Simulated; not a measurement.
Reactions of `CB(C)BN`.

Gas-phase electronic energies from the program, PBE0-D4/def2-TZVP geometries. CCSD(T)/CBS adds triple-zeta CCSD(T) − MP2 to the extrapolated MP2 energy (def2 sets, frozen cores). This one scheme is used for every species. Functionals use def2-TZVPP. For Ge, Se outer-core shells are correlated without core-valence functions, which leaves a few kJ/mol of doubt a bond. Scalar relativity is left out up to krypton. Each species was taken in one conformer, which may not be the lowest.

| reaction | B2PLYP (kcal/mol) |
| --- | --- |
| `CB(C)BN` + CH₃NH₂ → `CNB(C)C` + `BN` | -41.3 |
| `CB(C)BN` + `CNC` → `CN(C)BN` + `CBC` | -31.0 |
| `CB(C)BN` + HCl → `NBCl` + `CBC` | -29.6 |
| `CB(C)BN` + `CNCS` → `CBBN` + `CNCSC` | 10.4 |
| `CB(C)BN` + `C[NH][AlH][F]` → `C[N](C)[AlH][F]` + `CBBN` | 17.6 |
| `CB(C)BN` + `CC(=N)BO` → `C/N=C(\C)BO` + `CBBN` | 16.4 |
| `CB(C)BN` + `S=CS` → `NBS` + `CB(C)C=S` | -28.6 |
| `CB(C)BN` + `N[SiH2][Se][SiH3]` → `NB[Se][SiH3]` + `CB(C)[SiH2]N` | 4.4 |
| `CB(C)BN` + `[NH2][GeH3]` → `C[NH][GeH3]` + `CBBN` | 20.5 |
| `CB(C)BN` + `OC1(F)C=C1` → `COC1(F)C=C1` + `CBBN` | 20.8 |

Problem. Give the CCSD(T)/CBS values in the same order. (Best estimate.)

Solution. The program gave: -40.6, -30.4, -28.1, 10.7, 18.1, 16.9, -29.8, 4.4, 21.0, 21.9 kcal/mol.

Largest T1 diagnostic: 0.018, for `S=CS`.

Wall-clock times of runs on species here (2 to 15 atoms): PBE0-D4/def2-TZVPP single point (26 runs), 0.2 to 5.5 s each; CCSD(T)/def2-TZVPP single point (26 runs), 0.25 s to 15 min each. They ran on 2 to 4 threads of various AMD EPYC, Arm Neoverse and Intel Xeon processors (where recorded). Some hosts were shared, and the program was a development build.
